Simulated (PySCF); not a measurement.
# Ionisation energy of At by level of theory

At [Xe] 4f14 5d10 6s2 6p5 (2P) → At⁺ [Xe] 4f14 5d10 6s2 6p4 (3P), as a difference of total energies. Computed with PySCF 2.14 in aug-cc-pwCVDZ-PP with ECP60MDF (6s5p4d1f, 48 functions), with scalar relativity through the core potential. Correlated levels: valence and next inner shell: nothing frozen outside the core potential. The calculations carry no spin-orbit coupling.

| method | ionisation energy (eV) | difference from reference (eV) |
| --- | --- | --- |
| UHF | 9.019 | -0.299 |
| MP2 (valence and next inner shell) | 9.680 | +0.362 |
| SCS-MP2 (valence and next inner shell) | 9.615 | +0.297 |
| CCSD (valence and next inner shell) | 9.600 | +0.282 |
| CCSD(T) (valence and next inner shell) | 9.631 | +0.313 |

Reference: 9.318 eV (measured; NIST Atomic Spectra Database, ionization energies).

Spin-orbit coupling is strong in these open shells (close to jj coupling). The scalar numbers leave it out and a first-order estimate fails, so it can dominate the gap to the real levels.

Errors of the correlated levels include the incompleteness of this basis.
